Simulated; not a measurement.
Reactions of CH6AlBO, SMILES `[CH3][AlH][BH]O`.

Computed with an electronic-structure code on PBE0-D4/def2-TZVP structures; ΔE is electronic, products minus reactants. CCSD(T)/CBS is the MP2 limit (def2-TZVPP, def2-QZVPP) plus CCSD(T) − MP2 in def2-TZVPP, frozen cores. This one scheme is used for every species. DFT in def2-TZVPP. Elements past krypton have def2 core potentials. For Te outer-core shells are correlated without core-valence functions, which leaves a few kJ/mol of doubt a bond. One conformer a species, not always the lowest.

```
                                                              reaction  PBE0-D4 (eV)  B2PLYP (eV)  ωB97X-V (eV)  CCSD/CBS(def2) (eV)  CCSD(T)/CBS(def2) (eV)
                     `[CH3][AlH][BH]O` + H₂S → `[CH3][AlH][SH]` + `BO`         -1.75        -1.82         -1.75                -1.78                   -1.78
`[CH3][AlH][BH]O` + `C#COC[SiH3]` → `C#CO[CH2][AlH][CH3]` + `OB[SiH3]`         -0.71        -0.60         -0.66                -0.59                   -0.64
                                   `[CH3][AlH][BH]O` → `OB[CH2][AlH2]`         -0.77        -0.80         -0.78                -0.78                   -0.77
                     `[CH3][AlH][BH]O` + NH₃ → `[CH3][AlH][BH]N` + H₂O         -0.15        -0.11         -0.10                -0.13                   -0.14
                  `[CH3][AlH][BH]O` + H₂Te → `OB[TeH]` + `[CH3][AlH2]`         -0.97        -1.00         -0.94                -0.98                   -1.00
                     `[CH3][AlH][BH]O` + H₂S → `[CH3][AlH][BH]S` + H₂O          0.14         0.25          0.26                 0.21                    0.18
                 `[CH3][AlH][BH]O` + `CBN` → `CB[NH][AlH][CH3]` + `BO`         -1.23        -1.36         -1.30                -1.34                   -1.34
                          `[CH3][AlH][BH]O` + H₂ → `O[BH][AlH2]` + CH₄         -0.33        -0.37         -0.35                -0.35                   -0.30
            `[CH3][AlH][BH]O` + fluoromethane → `OBCF` + `[CH3][AlH2]`         -0.44        -0.49         -0.49                -0.46                   -0.44
                 `[CH3][AlH][BH]O` + ethane → `CC[BH][AlH][CH3]` + H₂O          1.40         1.52          1.46                 1.39                    1.39
```

Largest T1 diagnostic: 0.014, for `OB[SiH3]`.

Wall times of runs on species here (2 to 15 atoms): PBE0-D4/def2-TZVPP single point (24 runs), 0.05 to 6.5 s each on 2 to 4 threads; wB97X-V/def2-TZVPP single point (24 runs), 0.15 to 18 s each on 2 to 4 threads; CCSD(T)/def2-QZVPP single point (11 runs), 0.15 s to 6.2 min each on 2 threads, plus one NVIDIA H100 GPU for one of the runs; MP2/def2-QZVPP single point (13 runs), 3.4 to 43 s each on 2 to 4 threads; CCSD(T)/def2-TZVPP single point (24 runs), 0.1 s to 19 min each on 2 to 4 threads; PBE0-D4/def2-TZVP vibrational analysis (22 runs), 0.15 s to 4.4 min each on 2 to 4 threads. They ran on various AMD EPYC, Arm Neoverse and Intel Xeon processors (where recorded). Some hosts and some GPUs were shared, and the program was a development build.
